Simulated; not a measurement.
The same path of a periodic cell of 14 atoms, Th6H (surface Th(111), adsorbate H2, already come apart at the first end) was run twice with different band settings. Lost on the way: Th11–H14. Made: Th9–H14.

All numbers below come from DFT LDA, scalar-relativistic, plane waves, PAW. Settings: cutoff 420 eV, k mesh 4x4x1, gaussian smearing 0.1 eV, no spin polarisation.

Relaxed end points:

```xyz
14
Lattice="7.1842 0.0000 0.0000 3.5921 6.2217 0.0000 0.0000 0.0000 18.8659" Properties=species:S:1:pos:R:3
Th 1.796 1.037 1.000
Th 5.388 1.037 1.000
Th 3.592 4.148 1.000
Th 7.184 4.148 1.000
Th -0.007 2.067 3.684
Th 3.584 2.084 3.650
Th 1.797 5.177 3.701
Th 5.370 5.177 3.702
Th -0.015 0.032 6.444
Th 3.576 0.032 6.354
Th 1.746 3.071 6.444
Th 5.408 3.070 6.443
H 7.168 2.037 7.590
H 7.169 4.232 7.414
```

```xyz
14
Lattice="7.1842 0.0000 0.0000 3.5921 6.2217 0.0000 0.0000 0.0000 18.8659" Properties=species:S:1:pos:R:3
Th 1.796 1.037 1.000
Th 5.388 1.037 1.000
Th 3.592 4.148 1.000
Th 7.184 4.148 1.000
Th -0.009 2.076 3.683
Th 3.608 2.090 3.702
Th 1.812 5.203 3.702
Th 5.379 5.186 3.682
Th 0.039 0.033 6.475
Th 3.539 -0.020 6.408
Th 1.743 3.095 6.407
Th 5.424 3.142 6.475
H 7.192 2.090 7.587
H 5.397 5.199 7.587
```

Common settings: climbing image yes; end points relaxed; atoms held 1 to 4.

| run | movable images | spring | optimiser | start path | force threshold | iteration limit |
| --- | --- | --- | --- | --- | --- | --- |
| 1 | 5 | 5.0 eV/Å² | quadratic models (default) | IDPP | 0.03 eV/Å | 20 |
| 2 | 3 | 100.0 eV/Å² | fire | default | 0.05 eV/Å | 39 |

(1) What does each run give, and how far can it be trusted?

Results:

(1) Run 1: converged after 7 iterations, highest image 0.231 eV above the first end. The order of the stationary point at the top wasn't checked.
Run 2: converged after 30 iterations, highest image 0.232 eV above the first end. The order of the stationary point at the top wasn't checked.
Limits of this set-up: coarse k mesh, thin slab, slab without dipole correction, no dispersion correction for a molecule that may bind weakly.

Wall-clock times with 14 atoms in the input: LDA relaxation (2 runs), 2.5 to 4.2 min each; LDA path search (2 runs), 11 to 26 min each. They ran on 4 threads of Intel Xeon Platinum 8259CL (Skylake/Cascade Lake). Launch command: `dft run input.yaml --threads 4 --pin off --max-ram 10240MiB --backend cpu --events-out ev --progress --plain --runs-dir out`. This isn't a like-for-like benchmark. The hosts were shared with other jobs. The program was a development build.
